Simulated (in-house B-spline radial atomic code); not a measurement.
Whole-atom quantities along the 19-electron series, configuration 1s2 2s2 2p6 3s2 3p6 3d3/2(1). Breit and QED terms are first order and not part of the total energy; the density at the nucleus is averaged over the nuclear charge. Computed with a radial B-spline atomic code at the basis-set limit: Dirac-Hartree-Fock, jj configuration that fills j = l - 1/2 first, finite nuclei.

```tsv
ion	Z	E/Z² (Eh)	Σ<r²> (bohr²)	n(0)/Z³ (bohr⁻³)	Lamb diamagnetic shielding (ppm)	repulsion over attraction	Breit energy (eV)	self-energy (eV)	vacuum polarisation (eV)
U73+	92	-2.5648	0.2289	6.8799	9901.97	0.036998	849.19	912.62	-216.18
Np74+	93	-2.5751	0.22249	7.3115	10086.3	0.036483	881.93	956.27	-230.45
Pu75+	94	?	?	?	?	?	?	?	?
Am76+	95	-2.5959	0.21032	7.9563	10464.4	0.035484	950.3	1049.62	-260.95
Cm77+	96	-2.6068	0.20454	8.4554	10661.6	0.034989	986.23	1099.54	-278.2
Bk78+	97	?	?	?	?	?	?	?	?
Cf79+	98	-2.6288	0.19357	9.3616	11068.5	0.034023	1061.39	1206.13	-315.6
Es80+	99	?	?	?	?	?	?	?	?
Fm81+	100	-2.6517	0.1833	10.373	11496.1	0.03308	1141.4	1322.5	-358.14
Md82+	101	-2.6635	0.17841	10.947	11718.6	0.032615	1183.37	1384.76	-381.68
No83+	102	-2.6756	0.17368	11.56	11947.2	0.032155	1226.7	1449.97	-406.84
Lr84+	103	-2.6879	0.1691	12.153	12181.5	0.031701	1271.38	1518.31	-433.48
Rf85+	104	-2.7005	0.16465	12.849	12423.3	0.03125	1317.59	1590.09	-462.26
Db86+	105	-2.7133	0.16035	13.594	12672.3	0.030802	1365.34	1665.57	-493.07
Sg87+	106	-2.7265	0.15617	14.392	12928.9	0.030358	1414.69	1745.08	-526.09
Bh88+	107	-2.74	0.15212	15.247	13193.5	0.029917	1465.71	1828.93	-561.48
Hs89+	108	-2.7538	0.14818	16.195	13467.2	0.029479	1518.51	1916.3	-599.61
Mt90+	109	-2.7679	0.14437	17.068	13747.7	0.029048	1572.97	2007.59	-639.73
```

Fill in the row of Pu75+.

E/Z² (Eh): -2.5854; Σ<r²> (bohr²): 0.2163; n(0)/Z³ (bohr⁻³): 7.5712; Lamb diamagnetic shielding (ppm): 10272.7; repulsion over attraction: 0.035982; Breit energy (eV): 915.55; self-energy (eV): 1001.89; vacuum polarisation (eV): -245.06.

Fill in the row of Bk78+.

E/Z² (Eh): -2.6177; Σ<r²> (bohr²): 0.19896; n(0)/Z³ (bohr⁻³): 8.9082; Lamb diamagnetic shielding (ppm): 10862.8; repulsion over attraction: 0.034503; Breit energy (eV): 1023.23; self-energy (eV): 1151.68; vacuum polarisation (eV): -296.35.

Fill in the row of Es80+.

E/Z² (Eh): -2.6402; Σ<r²> (bohr²): 0.18835; n(0)/Z³ (bohr⁻³): 9.8673; Lamb diamagnetic shielding (ppm): 11279.8; repulsion over attraction: 0.033548; Breit energy (eV): 1100.78; self-energy (eV): 1263.03; vacuum polarisation (eV): -336.24.

With what power of Z does the column «vacuum polarisation (eV)» change over this range?

A fit of the logarithm of its size against log Z from Z = 92 to 109 has slope 6.39.

Time and hardware: 18 timed runs behind this needed 0.19 to 0.33 s of wall time each (median 0.29 s), on one thread (processor not recorded).
